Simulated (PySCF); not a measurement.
How methods differ on the ionisation energy of Cf⁵⁹⁺

Cf⁵⁹⁺ [Kr] 4d3 [4d3/2^3, M_J = 3/2] → Cf⁶⁰⁺ [Kr] 4d2 [4d3/2^2, M_J = 2], as a difference of total energies. Computed with PySCF 2.14 in an uncontracted even-tempered set (16 s from 10 bohr⁻², ratio 2.8; 14 p from 13 bohr⁻², ratio 2.8; 9 d from 13 bohr⁻², ratio 2.8; 3 f from 49 bohr⁻², ratio 3), with the two-component X2C-1e Hamiltonian. Correlated levels: [Ar] 3d10 frozen; the 90 highest virtual spinors dropped. "Screened" scales the spin-orbit matrix elements by Boettger's factors to mimic the two-electron term; Breit and QED terms are absent.

```json
{"method": "GHF (spin-free)", "ionisation energy (eV)": "3787.1"}
{"method": "GMP2 (spin-free)", "ionisation energy (eV)": "3786.9"}
{"method": "GHF (screened spin-orbit)", "ionisation energy (eV)": "3828.1"}
{"method": "GMP2 (screened spin-orbit)", "ionisation energy (eV)": "3828.5"}
```

Breit and QED terms and the two-electron picture change are absent.

The spin-free rows relax to the high-spin LS determinant and lack the spin-orbit shift.

The labels give the starting determinants; with spin-orbit coupling the two ends relaxed to ⟨J²⟩ = 3.75, ⟨L²⟩ = 7.67, ⟨S²⟩ = 2.28 and ⟨J²⟩ = 6.00, ⟨L²⟩ = 10.26, ⟨S²⟩ = 1.76.

For comparison: 3828 ± 7 eV (theoretical estimate listed by NIST; NIST Atomic Spectra Database, ionization energies).
